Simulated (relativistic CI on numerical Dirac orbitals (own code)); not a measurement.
**Electric-dipole transitions in Bk⁴⁴⁺**

Method of calculation: Dirac-Coulomb-Breit CI, orbitals from a KLI potential per configuration, a model potential for QED, unscaled Slater integrals (own radial code, finite nucleus).

CI space (outside the closed core [Ar] 3d10): 4s²4p⁶4d¹⁰4f⁷, 4s²4p⁶4d⁹4f⁸, 4s²4p⁶4d¹⁰4f⁶5s, 4s²4p⁵4d¹⁰4f⁸, 4s²4p⁶4d¹⁰4f⁶5p, 4s²4p⁶4d¹⁰4f⁵5s², 4s4p⁶4d¹⁰4f⁸, 4s²4p⁶4d¹⁰4f⁶6s, 4p⁶4d¹⁰4f⁹, 4p⁶4d¹⁰4f⁷5s². Levels of other configurations are missing.

```tsv
λ vac (Å)	Lower	Upper	A (s⁻¹)	log gf	S velocity/length
32.153	4s²4p⁶4d¹⁰4f⁷ ⁶P°7/2 [1]	4s²4p⁶4d⁹4f⁸ ⁴F9/2 [394]	2.51e+10	-1.41	0.91
32.575	4s²4p⁶4d¹⁰4f⁷ ⁶P°7/2 [1]	4s²4p⁶4d⁹4f⁸ ⁶F9/2 [365]	8.32e+09	-1.88	0.90
33.126	4s²4p⁶4d¹⁰4f⁷ ⁸S°7/2 [2]	4s²4p⁶4d⁹4f⁸ ⁴F9/2 [394]	1.00e+11	-0.78	0.87
33.417	4s²4p⁶4d¹⁰4f⁷ ⁸S°7/2 [2]	4s²4p⁶4d⁹4f⁸ ⁴F9/2 [375]	2.13e+10	-1.45	0.86
33.487	4s²4p⁶4d¹⁰4f⁷ ⁸S°7/2 [2]	4s²4p⁶4d⁹4f⁸ ⁶F7/2 [369]	1.16e+10	-1.81	0.82
33.574	4s²4p⁶4d¹⁰4f⁷ ⁸S°7/2 [2]	4s²4p⁶4d⁹4f⁸ ⁶F9/2 [365]	1.43e+10	-1.62	0.83
33.719	4s²4p⁶4d¹⁰4f⁷ ⁸S°7/2 [2]	4s²4p⁶4d⁹4f⁸ ⁴H9/2 [359]	5.59e+10	-1.02	0.89
33.745	4s²4p⁶4d¹⁰4f⁷ ⁴H°9/2 [4]	4s²4p⁶4d⁹4f⁸ ⁴F9/2 [394]	2.03e+10	-1.46	0.83
33.886	4s²4p⁶4d¹⁰4f⁷ ⁴H°9/2 [4]	4s²4p⁶4d⁹4f⁸ ⁶G11/2 [385]	4.04e+10	-1.08	0.87
33.967	4s²4p⁶4d¹⁰4f⁷ ⁶P°7/2 [1]	4s²4p⁶4d⁹4f⁸ ⁴F9/2 [334]	9.77e+10	-0.77	0.88
33.984	4s²4p⁶4d¹⁰4f⁷ ⁴H°9/2 [4]	4s²4p⁶4d⁹4f⁸ ⁶G11/2 [380]	5.23e+10	-0.96	0.87
33.990	4s²4p⁶4d¹⁰4f⁷ ⁴H°7/2 [6]	4s²4p⁶4d⁹4f⁸ ²G9/2 [398]	4.54e+10	-1.10	0.88
34.005	4s²4p⁶4d¹⁰4f⁷ ⁸S°7/2 [2]	4s²4p⁶4d⁹4f⁸ ⁴G9/2 [351]	4.37e+10	-1.12	0.86
34.022	4s²4p⁶4d¹⁰4f⁷ ⁴H°11/2 [7]	4s²4p⁶4d⁹4f⁸ ⁴H11/2 [399]	1.66e+10	-1.46	0.85
34.030	4s²4p⁶4d¹⁰4f⁷ ⁴H°7/2 [6]	4s²4p⁶4d⁹4f⁸ ⁴F9/2 [394]	1.92e+10	-1.48	0.86
34.030	4s²4p⁶4d¹⁰4f⁷ ⁴K°17/2 [5]	4s²4p⁶4d⁹4f⁸ ⁴L19/2 [386]	2.39e+10	-1.08	0.88
34.055	4s²4p⁶4d¹⁰4f⁷ ⁴H°11/2 [7]	4s²4p⁶4d⁹4f⁸ ⁶G13/2 [397]	1.46e+10	-1.45	0.90
34.129	4s²4p⁶4d¹⁰4f⁷ ⁴D°5/2 [3]	4s²4p⁶4d⁹4f⁸ ⁶F7/2 [367]	3.11e+10	-1.36	0.86
34.246	4s²4p⁶4d¹⁰4f⁷ ⁴K°17/2 [5]	4s²4p⁶4d⁹4f⁸ ⁴L19/2 [373]	2.07e+10	-1.14	0.94
34.281	4s²4p⁶4d¹⁰4f⁷ ⁴H°13/2 [9]	4s²4p⁶4d⁹4f⁸ ⁴I15/2 [387]	3.10e+10	-1.06	0.88
34.285	4s²4p⁶4d¹⁰4f⁷ ⁴H°11/2 [7]	4s²4p⁶4d⁹4f⁸ ⁴H13/2 [383]	1.27e+10	-1.50	0.89
34.305	4s²4p⁶4d¹⁰4f⁷ ⁴H°9/2 [4]	4s²4p⁶4d⁹4f⁸ ⁶F11/2 [362]	3.47e+10	-1.13	0.88
34.452	4s²4p⁶4d¹⁰4f⁷ ⁴G°9/2 [10]	4s²4p⁶4d⁹4f⁸ ⁶G11/2 [385]	1.32e+10	-1.55	0.87
34.497	4s²4p⁶4d¹⁰4f⁷ ⁴K°15/2 [11]	4s²4p⁶4d⁹4f⁸ ⁴I15/2 [387]	1.27e+10	-1.44	0.86
34.567	4s²4p⁶4d¹⁰4f⁷ ⁴H°9/2 [4]	4s²4p⁶4d⁹4f⁸ ⁸D11/2 [355]	7.49e+09	-1.79	0.86
34.592	4s²4p⁶4d¹⁰4f⁷ ⁶G°11/2 [13]	4s²4p⁶4d⁹4f⁸ ⁶G13/2 [397]	3.83e+10	-1.02	0.91
34.776	4s²4p⁶4d¹⁰4f⁷ ⁴K°15/2 [11]	4s²4p⁶4d⁹4f⁸ ⁴K17/2 [368]	9.84e+09	-1.49	0.92
34.829	4s²4p⁶4d¹⁰4f⁷ ⁶G°11/2 [13]	4s²4p⁶4d⁹4f⁸ ⁴H13/2 [383]	1.33e+10	-1.47	0.89
34.846	4s²4p⁶4d¹⁰4f⁷ ⁴H°9/2 [4]	4s²4p⁶4d⁹4f⁸ ⁶G11/2 [345]	7.70e+09	-1.77	0.89
34.943	4s²4p⁶4d¹⁰4f⁷ ⁴K°17/2 [5]	4s²4p⁶4d⁹4f⁸ ⁶K19/2 [347]	8.70e+09	-1.50	0.90
```

Terms are leading LS components. Brackets give the number of a level in order of energy, since labels repeat. The list gives strong lines, with weight on those to low levels, among the lowest 400 of 8893 levels, so that lines to higher ones, which can be the strongest, are missing. Levels whose partners in the same complex of configurations lie outside the list can be far off, and so can their lines. Rates are taken at the computed energies, electric ones in the length gauge. A velocity-to-length ratio far from 1 marks an uncertain rate.

At this charge energies of transitions that change n are usually good to better than 1 %, and those within a shell (Δn = 0) to a few per cent.

LS names give the leading component of a level, which can be under half, so a name can repeat, a term be missing and a line seem to break the LS rules.

The run behind this took 22 s on one thread (processor not recorded).
